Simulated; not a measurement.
C4H12OSi, singlet: at a first-order saddle point.

in.yaml

```yaml
crystal:
  periodic: [false, false, false]
  atoms:
    - {symbol: Si, position_ang: [-1.726397, -0.299294, 0.801072]}
    - {symbol: C, position_ang: [0.318300, -0.499691, 1.230382]}
    - {symbol: H, position_ang: [-2.451959, 0.960485, 1.128908]}
    - {symbol: H, position_ang: [-2.333576, -1.402976, 0.004694]}
    - {symbol: H, position_ang: [-1.853869, -0.950613, 2.171013]}
    - {symbol: O, position_ang: [-1.184740, 0.532445, -0.780103]}
    - {symbol: C, position_ang: [0.087927, 0.317603, -0.637670]}
    - {symbol: C, position_ang: [0.931805, 1.552198, -0.476349]}
    - {symbol: C, position_ang: [0.672324, -0.800676, -1.457647]}
    - {symbol: H, position_ang: [1.350405, -0.376082, 0.901614]}
    - {symbol: H, position_ang: [0.235847, 0.087938, 2.149612]}
    - {symbol: H, position_ang: [0.208900, -1.565299, 1.449530]}
    - {symbol: H, position_ang: [0.546977, 2.177829, 0.328081]}
    - {symbol: H, position_ang: [1.989484, 1.341194, -0.319775]}
    - {symbol: H, position_ang: [0.815970, 2.113003, -1.409729]}
    - {symbol: H, position_ang: [0.598018, -0.475433, -2.500819]}
    - {symbol: H, position_ang: [1.717405, -1.005565, -1.227625]}
    - {symbol: H, position_ang: [0.077080, -1.707165, -1.355188]}
basis:
  gaussian: {orbitals: def2-TZVPP}
hamiltonian: {xc: r2scan, dispersion: d4}
```

Launched with

```bash
dft run in.yaml --threads 4 --pin off --events-out ev --progress --plain --max-ram 46080MiB --backend cuda --devices 0, --max-vram 37GiB
```

Output of the program:

```
Functional definition: r2SCAN
  name "r2SCAN"
  cite "Furness, Kaplan, Ning, Perdew & Sun, J. Phys. Chem. Lett. 11, 8208 (2020) doi:10.1021/acs.jpclett.0c02405"
  cite "Furness, Kaplan, Ning, Perdew & Sun, J. Phys. Chem. Lett. 11, 9248 (2020) doi:10.1021/acs.jpclett.0c03077"
  parent r2scan
  parameter k0 = 0.174
  parameter k1 = 0.065
  parameter a1 = 4.9479
  exchange = r2scan_x(k0 = k0, k1 = k1, a1 = a1)
  correlation = r2scan_c
1867 factors; their error is unknown
mean field evaluation 1: about -14249.4931 eV, gradient 8.4e1 eV
mean field evaluation 2: about -14237.2286 eV, gradient 1.1e2 eV
mean field evaluation 4: about -14264.3973 eV, gradient 9.4e0 eV
mean field evaluation 8: about -14264.5949 eV, gradient 3.4e-1 eV
mean field evaluation 16: about -14264.5417 eV, gradient 1.9e-3 eV
mean field -14264.54168539 eV, -524.2122380843 hartree, gradient 3.4e-5 eV, S^2 0.000000; 0 other end points of the search recorded, 0 dependent functions left out
reference -14264.54170021 eV, -524.2122386291 hartree; 29, 29 occupied and 336, 336 virtual orbitals, 1867 factors
Total energy: -14264.65572778 eV, -524.2164290651 hartree
```

The lines “mean field evaluation” count trial sets of orbitals through the whole run, from several starts and some on an approximate energy, so they need not fall steadily or lie above the final value.

Time: 2.2 s of wall clock on 4 CPU threads of an AMD EPYC 7R13 and a share of one NVIDIA H100; the host was shared. Peak host memory: 0.88 GiB.
